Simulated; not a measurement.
Results at the PBE0-D4/def2-TZVP geometry: HOMO–LUMO gap (ωB97M-V/def2-TZVPP) 10.70 eV; LUMO energy (PBE0/def2-TZVPP) -2.07 eV; size of the dipole moment (B3LYP/def2-TZVPP) 4.52 D.

Each molecule was computed in one conformer, which needn't be the lowest.

(1) Which molecule gave them?
A. `[Cl][Ti]([Cl])([Cl])[I]`
B. `[F][Ti]([F])([SH])[SH]`
C. `CC(C)[O][Ti]([Cl])([Cl])[O]C(C)C`
D. `[SH][Ti]([SH])([SH])[SH]`

Results:

(1) C. The others give `[SH][Ti]([SH])([SH])[SH]`: 9.07, -2.97, 1.29; `[Cl][Ti]([Cl])([Cl])[I]`: 8.76, -3.71, 0.52; `[F][Ti]([F])([SH])[SH]`: 9.06, -3.11, 1.19.

B3LYP here is the variant with VWN-RPA as its local correlation; programs differ in this.

Wall times of runs on species here: PBE0-D4/def2-TZVP vibrational analysis (2 runs), 92 s to 2.3 min each. They ran on 4 threads of Arm Neoverse V1 (where recorded). Some shared hosts; development build.
